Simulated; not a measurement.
In, 49 electrons, occupied as [Kr] 4d10 5s2 5p1.

All-electron calculation, scalar-relativistic Kohn-Sham, r2SCAN, spin-polarised, spherical densities, finite nucleus; open shells are filled with parallel spins first (spin-orbit coupling, left out, can overturn this in heavy ions); meta-GGA in the generalised Kohn-Sham scheme; Fermi nuclear charge, rms radius 4.6156 fm. Program: a radial shooting solver on a logarithmic mesh with Libxc functionals.

Energy parts (hartree):
total: -5882.30942
kinetic: 6131.16644
electron-nucleus: -14222.60003
Hartree: 2369.18762
exchange-correlation: -160.06345

Orbitals (lengths in bohr, moments of r in powers of bohr):
1s up: occ. 1; eigenvalue (hartree) -1021.850; <1/r> 51.85; <r^2> 0.001195; <r> 0.02972
1s down: occ. 1; eigenvalue (hartree) -1021.849; <1/r> 51.85; <r^2> 0.001195; <r> 0.02972
2s up: occ. 1; eigenvalue (hartree) -153.5535; <1/r> 11.83; <r^2> 0.01946; <r> 0.1285
2s down: occ. 1; eigenvalue (hartree) -153.5536; <1/r> 11.83; <r^2> 0.01946; <r> 0.1285
2p up: occ. 3; eigenvalue (hartree) -137.7138; <1/r> 11.38; <r^2> 0.01537; <r> 0.1122
2p down: occ. 3; eigenvalue (hartree) -137.7135; <1/r> 11.38; <r^2> 0.01537; <r> 0.1122
3s up: occ. 1; eigenvalue (hartree) -29.36329; <1/r> 4.195; <r^2> 0.1383; <r> 0.3478
3s down: occ. 1; eigenvalue (hartree) -29.36302; <1/r> 4.195; <r^2> 0.1383; <r> 0.3478
3p up: occ. 3; eigenvalue (hartree) -24.13693; <1/r> 3.989; <r^2> 0.1395; <r> 0.3466
3p down: occ. 3; eigenvalue (hartree) -24.13657; <1/r> 3.989; <r^2> 0.1394; <r> 0.3466
3d up: occ. 5; eigenvalue (hartree) -16.04044; <1/r> 3.753; <r^2> 0.1250; <r> 0.3243
3d down: occ. 5; eigenvalue (hartree) -16.04013; <1/r> 3.753; <r^2> 0.1250; <r> 0.3243
4s up: occ. 1; eigenvalue (hartree) -4.51754; <1/r> 1.624; <r^2> 0.8183; <r> 0.8504
4s down: occ. 1; eigenvalue (hartree) -4.51687; <1/r> 1.623; <r^2> 0.8185; <r> 0.8505
4p up: occ. 3; eigenvalue (hartree) -2.95554; <1/r> 1.470; <r^2> 0.9756; <r> 0.9236
4p down: occ. 3; eigenvalue (hartree) -2.95508; <1/r> 1.470; <r^2> 0.9756; <r> 0.9236
4d up: occ. 5; eigenvalue (hartree) -0.70609; <1/r> 1.136; <r^2> 1.685; <r> 1.183
4d down: occ. 5; eigenvalue (hartree) -0.70397; <1/r> 1.140; <r^2> 1.665; <r> 1.177
5s up: occ. 1; eigenvalue (hartree) -0.32303; <1/r> 0.4831; <r^2> 8.145; <r> 2.660
5s down: occ. 1; eigenvalue (hartree) -0.29455; <1/r> 0.4959; <r^2> 7.724; <r> 2.594
5p up: occ. 1; eigenvalue (hartree) -0.10548; <1/r> 0.3507; <r^2> 15.42; <r> 3.625
5p down: occ. 0; eigenvalue (hartree) -0.05900; <1/r> 0.3818; <r^2> 12.45; <r> 3.292

The highest occupied level is 5p up at -2.870 eV. The spin density at the nucleus is -1.894 e/bohr^3 (1s -0.082, 2s 0.038, 3s 0.034, 4s 0.152, 5s -2.037).

The calculation behind this took 0.3 s on one thread (processor not recorded).
